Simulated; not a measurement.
Values are calculated unless marked as measured or tabulated.
Correlation energies from several functionals, in hartree. Species: Tb4+ [Xe] 4f7; B+ [He] 2s2; In2+ [Kr] 4d10 5s1; Zn19+ [Ne] 3s1; Ge2+ [Ar] 3d10 4s2. Code: a radial shooting solver on a logarithmic mesh with Libxc functionals. Model: non-relativistic Kohn-Sham, exchange-only PBE, spin-polarised, spherical densities, point nucleus. Every spin shell is full or empty, so the densities are truly spherical. Functionals are evaluated on that one density, not self-consistently.

functional     Tb4+         B+     In2+     Zn19+     Ge2+
PW92        -6.2266   -0.25182  -4.5645   -1.1934  -2.7667
VWN5        -6.2533   -0.25278  -4.5849   -1.1984  -2.7797
PZ          -6.2194   -0.25162  -4.5620   -1.1940  -2.7631
Wigner      -3.2325   -0.19338  -2.5103  -0.56893  -1.6034
PBE         -3.5440  -0.091258  -2.5386  -0.44710  -1.4544
PBEsol      -3.9900   -0.11215  -2.8712  -0.53574  -1.6673
LYP         -3.2434   -0.10698  -2.4145  -0.52981  -1.4781
PW91        -3.8240   -0.10216  -2.7445  -0.52768  -1.5826
AM05        -5.8380   -0.22066  -4.2533   -1.0807  -2.5509
OP (B88)    -3.1725   -0.11220  -2.3496  -0.51058  -1.4258
TPSS        -3.5452  -0.092993  -2.5392  -0.44893  -1.4586
SCAN        -3.5675  -0.090948  -2.5294  -0.45066  -1.4702
B95         -4.4064   -0.10574  -3.0974  -0.64176  -1.7605
Tao-Mo      -3.4497  -0.070082  -2.4526  -0.41043  -1.3898

Run times: 5 timed runs behind this took 0.07 to 0.23 s of wall time each (median 0.15 s), on one thread (processor not recorded).
